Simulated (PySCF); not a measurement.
PySCF input:

```python
from pyscf import gto, scf, dft

mol = gto.M(
    atom='''
    N    -0.00000000   -0.00000000   -1.03778016
    S     0.00000000    0.00000000    0.45402882
    ''',
    basis='def2-tzvpd',
    charge=0,
    spin=1,
    symmetry='C2v',
    verbose=4,
)

mf = dft.UKS(mol, xc='mn15').density_fit(auxbasis='def2-universal-jkfit')
mf.grids.level = 4
mf.conv_tol = 1e-9
mf.max_cycle = 100
mf.max_memory = 1500
mf.kernel()
if not mf.converged:
    mf = mf.newton()
    mf.kernel(mf.make_rdm1())
mf.analyze()
```

Which total energy does the run end on?

-452.72606 Eh (MN15/def2-TZVPD).
